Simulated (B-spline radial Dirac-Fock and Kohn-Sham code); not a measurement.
## Scattering functions of Cr

System: the free chromium atom, [Ar] 3d6 (not the ground configuration).

Input of the calculation (task.json; shells as n, l, electrons):

```json
{"items": [{
  "Z": 24,
  "q": 0,
  "cfg": [[1, 0, 2], [2, 0, 2], [2, 1, 6], [3, 0, 2], [3, 1, 6], [3, 2, 6]],
  "A": 52,
  "rrms": 3.6452,
  "do": ["scatter"],
  "s": [0.0, 0.07, 0.08, 0.09, 0.11, 0.13, 0.15, 0.18, 0.21, 0.25, 0.3, 0.35, 0.41, 0.49, 0.57, 0.68, 0.8, 0.95, 1.12, 1.32, 1.56, 1.84, 2.17],
  "pz": [0, 0.1, 0.2, 0.3, 0.4, 0.5, 0.6, 0.8, 1.0, 1.2, 1.4, 1.6, 1.8, 2.0, 2.5, 3.0, 4.0, 5.0, 7.0, 10.0, 15.0, 20.0, 30.0, 40.0, 60.0, 100.0],
  "hv_scatter": [1000, 5000, 10000, 30000, 50000, 100000, 200000, 1000000]
}]}
```

Launch: `python xray_run.py task.json out`

Calculated with a radial B-spline solver, using configuration-average Dirac-Fock orbitals. f₀ is the Fourier transform of the spherical electron density, S the Waller-Hartree incoherent function, and s = sin θ/λ.

```tsv
s (Å⁻¹)	f₀	S
0	24.000	0.000
0.07	22.918	1.478
0.08	22.627	1.832
0.09	22.316	2.194
0.11	21.647	2.917
0.13	20.938	3.615
0.15	20.207	4.276
0.18	19.101	5.197
0.21	18.005	6.047
0.25	16.596	7.101
0.3	14.955	8.326
0.35	13.480	9.466
0.41	11.952	10.720
0.49	10.323	12.195
0.57	9.107	13.439
0.68	7.948	14.804
0.8	7.118	15.935
0.95	6.385	17.017
1.12	5.689	18.001
1.32	4.903	18.970
1.56	4.010	19.922
1.84	3.129	20.770
2.17	2.375	21.473
```

f₀ starts at the number of electrons, 24, and has fallen to half at s ≈ 0.41 Å⁻¹. The sum of ⟨r²⟩ over the electrons is 33.40 bohr². It fixes the forward electron scattering factor, f_e(0) = (a₀/3)Σ⟨r²⟩ = 5.891 Å.
